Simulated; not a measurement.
The numbers below are computed, except where a source is named.
Polarisability of the astatine ion At7+, [Xe] 4f14 5d10, at imaginary frequency. Code: a radial shooting solver on a logarithmic mesh with Libxc functionals. Model: non-relativistic Kohn-Sham, LB94 model potential, spin-unpolarised, spherical densities, point nucleus; relativity is left out, which matters for an element this heavy. Response by self-consistent Sternheimer equations with the Hartree and adiabatic LDA kernel.

| w (hartree) | alpha1(iw) (bohr^3) | alpha2(iw) (bohr^5) |
|---|---|---|
| 0.00266 | 1.759 | 2.803 |
| 0.0143 | 1.759 | 2.803 |
| 0.0360 | 1.758 | 2.802 |
| 0.0697 | 1.758 | 2.801 |
| 0.118 | 1.755 | 2.796 |
| 0.186 | 1.751 | 2.785 |
| 0.280 | 1.741 | 2.763 |
| 0.413 | 1.720 | 2.719 |
| 0.605 | 1.678 | 2.634 |
| 0.892 | 1.594 | 2.479 |
| 1.35 | 1.432 | 2.214 |
| 2.12 | 1.142 | 1.807 |
| 3.59 | 0.7249 | 1.239 |
| 6.94 | 0.3181 | 0.5855 |
| 17.5 | 0.08497 | 0.1330 |

Static values: alpha1 = 1.759 bohr^3 (0.2606 angstrom^3; uncoupled 2.682), alpha2 = 2.803 bohr^5, alpha3 = 6.889 bohr^7. C6 = 7.025, C8 = 56.54, triple-dipole C9 = 8.919 atomic units. One-pole (London) frequency 4 C6 / (3 alpha1^2) = 3.028 hartree, against 4.985 for minus the highest occupied eigenvalue.

Time and hardware: the run behind this took 0.86 s of wall time on one thread (processor not recorded).
